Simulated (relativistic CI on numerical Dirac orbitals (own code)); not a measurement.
Computed by Dirac-Coulomb-Breit CI, separate exchange-only KLI orbitals for each configuration, model QED (radiative potential, 1s self-energy scaled to tabulated hydrogen-like ionisation energies), unscaled Slater integrals (own radial code, finite nucleus).

The strongest absorption lines from the ground level of an ion, among the configurations computed and to levels below about 3270 eV (vacuum wavelength in nm, gf): 0.54622 (0.059), 0.55990 (0.066), 0.76851 (0.14), 0.81941 (0.22), 3.6733 (1.2), 9.8172 (0.21).

Q: Which ion is it?
A. At⁵⁴⁺
B. Hg⁵¹⁺
C. At⁵⁶⁺
D. At⁵⁸⁺

A: C. At⁵⁶⁺ has 29 electrons and the ground level 3d10.4s 2S_1/2; the strongest line goes to 3d10.4p 2P°_3/2. The pattern of lines fixes the number of electrons, and along that sequence the line energies rise steadily with the charge (about as its square where n changes within one kind of shell, about linearly where n is kept but much faster in heavy ions where fine structure, which grows about as Z⁴, sets the gap, and irregularly where shells cross), which fixes Z. Configurations outside the model, such as inner-shell arrays, can give stronger lines. At this charge energies of transitions that change n are usually good to better than 1 %, and those within a shell (Δn = 0) to a few per cent.

LS names give the leading component of a level, which can be under half, so a name can repeat, a term be missing and a line seem to break the LS rules.

Cost: the run behind this took 1.3 s (wall time) on one thread (processor not recorded).
